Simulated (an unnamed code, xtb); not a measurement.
PBE against PBE0 for CH7Si2 (SMILES [SiH2]C[SiH3]), multiplicity 2. Each level is taken at its own relaxed geometries (xtb for GFN2-xTB; the unnamed code for the rest; where no basis is named, def2-TZVP; DFT functionals carry a dispersion term only where D3 is named).

The structure compared is the lowest at PBE0 among those that both levels reach and that pass the checks made (modes over 15 cm⁻¹, clear bonding, no singlet with degenerate open orbitals and, where defined, T1 under 0.022 for singlets or 0.03 for open shells and <S²> within 0.1 of the pure value). Its geometry at PBE:

```xyz
10

Si     1.6987     0.4782     0.1870
C      0.2198    -0.6157    -0.2375
Si    -1.4381     0.0847     0.3293
H      3.0099    -0.2018    -0.0799
H      1.6401     1.7808    -0.5528
H      0.1911    -0.7662    -1.3310
H      0.3644    -1.6057     0.2235
H     -2.5704    -0.7710    -0.1474
H     -1.6288     1.4658    -0.2138
H     -1.4867     0.1510     1.8226
```
Charge 0, spin multiplicity 2.

| quantity | GFN2-xTB | PBE | PBE0 |
|---|---|---|---|
| [CH2][SiH2][SiH3] (Cs) above [SiH2]C[SiH3] (C1) (kcal/mol) | 16.8 | 9.7 | ___ |
| mean C–H bond (Å) | 1.092 | 1.103 | ___ |
| mean C–Si bond (Å) | 1.898 | 1.887 | ___ |
| mean Si–H bond (Å) | 1.463 | 1.498 | ___ |
| highest mode (cm⁻¹) | 2976 | 3025 | ___ |
| harmonic zero-point energy (kcal/mol) | 40.83 | 40.60 | ___ |

Task: Estimate the withheld PBE0 values from the levels shown.

Result: 
- [CH2][SiH2][SiH3] (Cs) above [SiH2]C[SiH3] (C1) (kcal/mol), PBE0: 9.8
- mean C–H bond (Å), PBE0: 1.096
- mean C–Si bond (Å), PBE0: 1.875
- mean Si–H bond (Å), PBE0: 1.489
- highest mode (cm⁻¹), PBE0: 3106
- harmonic zero-point energy (kcal/mol), PBE0: 41.87

PBE − PBE0: [CH2][SiH2][SiH3] (Cs) above [SiH2]C[SiH3] (C1) (kcal/mol) -0.1; mean C–H bond (Å) +0.007; mean C–Si bond (Å) +0.012; mean Si–H bond (Å) +0.009; highest mode (cm⁻¹) -82; harmonic zero-point energy (kcal/mol) -1.28.

Energy differences are electronic, without zero-point terms. The ab initio and DFT runs are unrestricted. Only some starts were tried; other isomers or loose complexes may lie lower. Modes are matched by rank, not by symmetry. 

PBE0 is itself an approximate functional, so these are differences between two approximations. Differences are taken before rounding.
Like structures have the same bonds, angles within 12° and torsions within 30°; open shells and d-metal species must also agree within 0.045 Å and 12 % in the top mode, and such a diatomic may not be both longer by over 0.015 Å and stiffer by over 3 % at one level, to screen out the grossest mismatches of electronic state.
GFN2-xTB: This xTB method has no spin polarisation; the multiplicity only sets the occupations.
Bonds are judged by distance (1.2 times the sum of covalent radii, 1.32 for bridging hydrogen, 1.5 where pieces are held stiffly; atoms across a flat four-ring of two O, N, S or halogen bridges, and doubly bridged s-block atoms, are not joined).
